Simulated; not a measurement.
Spin states of aminoborane, started from a rough parent molecule geometry. Each multiplicity (1, 3) was relaxed separately from this start (or a copy with other small noise):

```xyz
6

B     -0.6822     0.0391    -0.0146
N      0.6649    -0.0190    -0.0263
H     -1.3273    -1.0087    -0.0284
H     -1.1813     1.0902     0.0309
H      1.2885     0.7711     0.0313
H      1.2375    -0.8726     0.0071
```

Charge 0. Energies are electronic, without zero-point terms. Runs at multiplicity 5 are not shown (unconverged, doubtful or too high), so this orders the listed states alone. The multiplicity alone is fixed; the spatial state is the one that the search reached.

Question: What spin state does r2SCANh/def2-TZVP (unrestricted) prefer here?

Answer: Singlet < triplet. The singlet lies lowest; the triplet follows 90.8 kcal/mol above it.

| state | ΔE (kcal/mol) | <S²> | point group | bonding | Hessian |
|---|---|---|---|---|---|
| singlet | 0.0 | 0.00 | C2v | same bonds | minimum |
| triplet | 90.8 | 2.01 | Cs | same bonds | minimum |

- singlet: Distances (Å): B1–N2 1.385, B1–H3 1.195, B1–H4 1.195, N2–H5 1.005, N2–H6 1.005; angles (°): N2–B1–H3 118.9, N2–B1–H4 118.9, H3–B1–H4 122.1, B1–N2–H5 123.3, B1–N2–H6 123.3, H5–N2–H6 113.4.
- triplet: Distances (Å): B1–N2 1.441, B1–H3 1.240, B1–H4 1.240, N2–H5 1.014, N2–H6 1.009; angles (°): N2–B1–H3 113.8, N2–B1–H4 113.8, H3–B1–H4 96.4, B1–N2–H5 123.6, B1–N2–H6 123.9, H5–N2–H6 112.5.
